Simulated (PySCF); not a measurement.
# Zero-point energy and free energy from harmonic frequencies

System: the NCO radical (linear, carbon in the middle), doublet, at an optimised geometry. Level: B3LYP/3-21G, frequencies run with PySCF. Sums are taken with unrounded values, so a last digit can differ.

Electronic energy -167.063286 Eh; harmonic frequencies (cm⁻¹, unscaled): 501, 522, 1238, 1835. The ground state is ²Π, and a single determinant fills its two π orbitals unequally, so the two bends differ; Renner–Teller coupling and the orbital degeneracy's share of the entropy are left out. At 298.15 K and 1 atm the ideal-gas enthalpy is -167.050204 Eh and the entropy 54.32 cal/(mol K).

Problem. Work out the zero-point energy, the thermal part of the enthalpy and the Gibbs energy.

Solution. The frequencies add up to 4096 cm⁻¹; half of that over 219474.6 cm⁻¹/Eh is 0.00933 Eh = 5.86 kcal/mol (the program: 5.86). H - E - ZPE = 2.35 kcal/mol comes from translation, rotation, pV and thermally filled vibrations (RT = 0.592 kcal/mol). TS = 298.15 × 54.32/1000 = 16.20 kcal/mol = 0.02581 Eh, so G = H - TS = -167.07602 Eh.
